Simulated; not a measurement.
Values are calculated unless marked as measured or tabulated.
Ionisation of Cm, [Rn] 5f7 6d1 7s2, to Cm+, [Rn] 5f7 7s2, under several functionals. Dirac Kohn-Sham, spin-unpolarised, spherical densities, point nucleus; open shells are shared between the two j in proportion to 2j + 1; a radial shooting solver on a logarithmic mesh with Libxc functionals.

functional         E(Cm) (hartree)  Exc (hartree)  IE (eV)  -e(HOMO) (eV)  <r> HOMO (bohr)  IE error (eV)
PBEsol                 -31358.8679      -510.9603    5.260          1.829            3.306         -0.732
PW91                   -31368.8292      -521.0131    5.275          1.852            3.329         -0.718
Wu-Cohen GGA           -31364.5549      -516.7015    5.267          1.828            3.296         -0.725
XLYP                   -31369.2317      -521.4036    5.111          1.696            3.368         -0.881
exchange-only LDA      -31340.6234      -492.5492    4.386          1.073            3.479         -1.607

NIST Atomic Spectra Database: 5.992 eV (measured). Closest: PW91. The Delta-SCF values span 0.89 eV, the total energies 28.61 hartree. The highest occupied level is 6d5/2. Spin polarisation and multiplet splitting are left out, so open shells lie too high by an amount that depends on their filling. Sharing an open shell by 2j + 1 raises it above the true ground level by a part of the spin-orbit splitting, which enters the differences from NIST.

Beside tabulated values, note that spin-unpolarised runs miss the spin-polarisation part of the exchange energy of open shells.

Run times: 10 timed runs behind this took 0.24 to 0.26 s of wall time each (median 0.26 s), on one thread (processor not recorded).
